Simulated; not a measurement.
Er53+, configuration [Ne] 3s1.5 3p3 4f0.5 (fractional occupations, a model configuration). All-electron calculation, Dirac Kohn-Sham, PBE, spin-unpolarised, spherical densities, point nucleus; open shells fill j = l - 1/2 first. Program: a radial shooting solver on a logarithmic mesh with Libxc functionals.

Normalised radial functions P(r) = r R(r) (large component), r in bohr:

```
   r/bohr * 3p1/2, o 3d5/2 (the largest magnitude, 2.51, reaches the edge; | marks zero, & curves that meet)
0.0008225                             &
0.0009274                             &
 0.001037                             &
  0.00117                             &
 0.001308                             &
 0.001463                             &
  0.00165                             &
 0.001845                             o*
 0.002064                             o*
 0.002327                             o*
 0.002603                             o*
 0.002935                             o*
 0.003283                             o*
 0.003672                             o*
  0.00414                             o*
  0.00463                             o *
 0.005179                             o *
 0.005839                             o *
 0.006531                             o  *
 0.007364                             o  *
 0.008237                             o   *
 0.009213                             o   *
  0.01039                             o    *
  0.01162                             o     *
   0.0131                             o      *
  0.01465                             o       *
  0.01639                             |o       *
  0.01848                             |o        *
  0.02067                             |o         *
  0.02312                             |o          *
  0.02607                             | o           *
  0.02916                             | o            *
  0.03287                             |  o            *
  0.03677                             |   o           *
  0.04113                             |    o          *
  0.04637                             |      o        *
  0.05186                             |       o      *
  0.05801                             |         o  *
  0.06541                             |         * o
  0.07316                             |      *       o
  0.08249                             | *              o
  0.09226                          *  |                   o
   0.1032                    *        |                     o
   0.1164               *             |                       o
   0.1301          *                  |                         o
   0.1467     *                       |                          o
   0.1641   *                         |                         o
   0.1836  *                          |                        o
    0.207   *                         |                      o
   0.2315      *                      |                   o
    0.259         *                   |               o
    0.292              *              |           o
   0.3266                  *          |        o
   0.3682                      *      |     o
   0.4118                         *   |   o
   0.4606                           * | o
   0.5194                            *|o
   0.5809                             &
   0.6498                             &
   0.7326                             &
   0.8195                             &
   0.9239                             &
    1.033                             &
```

3p1/2: eigenvalue -5185.2 eV, 1 radial node at r = 0.0864 bohr, <r> = 0.194 bohr, 90 % of the charge inside 0.289 bohr. 3d5/2 (empty): eigenvalue -4676.8 eV, 0 radial nodes, <r> = 0.179 bohr, 90 % of the charge inside 0.272 bohr.

Timing: the run behind this took 0.06 s of wall time on one thread (processor not recorded).
